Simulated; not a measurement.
A set of 12 reactions (isomerisation), with CCSD(T)/CBS values in kJ/mol:

```
                                           reaction      ΔE
                  `C/C(O)=C\[SeH]` → `C=C([SeH])CO`    27.8
              `O/C([SiH3])=C\Cl` → `O/C=C/[SiH2]Cl`  -161.0
                       `CC(C)[Si]O` → `CC(C)O[SiH]`    54.7
  `O[Si@H](Cl)[Si@H](F)Cl` → `O[SiH](F)[SiH](Cl)Cl`    -6.2
       `C=[C]1O[CH2][AlH]1` → `C1=[CH][AlH][CH2]O1`   -93.6
`[BH2][Al]([Cl])[CH2]OC` → `[CH3][Al]([CH3])[O]BCl`  -472.6
                         `NC(=O)[SiH3]` → `CO[Si]N`  -114.1
                        `OC1CC[Se]1` → `CC1OC[Se]1`    47.6
                   `N[SiH](F)CCl` → `NC(F)[SiH2]Cl`   187.9
                `[CH]1=[CH][GeH2]1` → `C#[C][GeH3]`   -53.2
                        `NC(=O)CCl` → `N/C(Cl)=C\O`   107.4
                       `C1CC2=C1CC2` → `CC1C=CC=C1`  -271.1
```

Gas-phase electronic energies from the program, PBE0-D4/def2-TZVP geometries. CCSD(T)/CBS is the MP2 limit (def2-TZVPP, def2-QZVPP) plus CCSD(T) − MP2 in def2-TZVPP, frozen cores. Double bonds are as drawn, so ΔE can hold a change between cis and trans. DFT in def2-TZVPP. B3LYP here is the variant with VWN-RPA as its local correlation; programs differ in this. For Ge, Se outer-core shells are correlated without core-valence functions, which leaves a few kJ/mol of doubt a bond. Scalar relativity is left out up to krypton. One conformer a species, not always the lowest. Close contacts that the SMILES don't draw, and that count in the energies: Al···O 2.41 Å in `C=[C]1O[CH2][AlH]1`; Cl···Al 2.55 Å in `[CH3][Al]([CH3])[O]BCl`.

Q: Give the mean, mean absolute and largest difference (level minus CCSD(T)/CBS, kJ/mol) for: PBE-D4, r2SCAN-D4, PBE0-D4, ωB97X-V, ωB97M-V, r2SCAN, PBE0, B3LYP, MP2/def2-TZVPP, SCS-MP2/def2-TZVPP, HF/def2-QZVPP, MP2/def2-QZVPP, MP2/CBS(def2), CCSD/CBS(def2). (Best estimate.)

A: the program gave:
```tsv
level	mean	mean absolute	largest
PBE-D4	6.6	11.6	-29.0
r2SCAN-D4	2.3	7.3	25.4
PBE0-D4	4.8	8.7	-19.3
ωB97X-V	3.3	8.5	17.7
ωB97M-V	0.1	3.4	-10.2
r2SCAN	2.4	7.2	25.4
PBE0	5.1	8.9	-19.7
B3LYP	0.8	7.3	15.3
MP2/def2-TZVPP	-0.8	4.6	-18.7
SCS-MP2/def2-TZVPP	-0.8	3.6	-15.7
HF/def2-QZVPP	-3.9	15.2	-32.8
MP2/def2-QZVPP	-0.6	4.8	-21.4
MP2/CBS(def2)	-0.4	4.9	-22.2
CCSD/CBS(def2)	-0.6	2.2	5.4
```

The largest T1 diagnostic in the set is 0.016, for `NC(=O)[SiH3]` (customary mark 0.02).

CCSD(T)/CBS is a level of theory with its own doubt, and the functionals carry their triple-zeta basis error, so these figures describe this set and don't rank the functionals.

Wall times of runs on species here (7 to 14 atoms): PBE-D4/def2-TZVPP single point (24 runs), 1.2 to 7.5 s each on 2 to 4 threads, plus one NVIDIA H100 GPU for 2 of the runs; wB97X-V/def2-TZVPP single point (24 runs), 3 to 19 s each on 2 to 4 threads, plus one NVIDIA H100 GPU for 2 of the runs; MP2/def2-QZVPP single point (24 runs), 3.3 to 72 s each on 2 to 4 threads, plus one NVIDIA H100 GPU for 2 of the runs; CCSD(T)/def2-TZVPP single point (24 runs), 4.3 s to 19 min each on 2 to 4 threads, plus one NVIDIA H100 GPU for 2 of the runs. They ran on various AMD EPYC, Arm Neoverse and Intel Xeon processors (where recorded). Some hosts and some GPUs were shared, and the program was a development build.
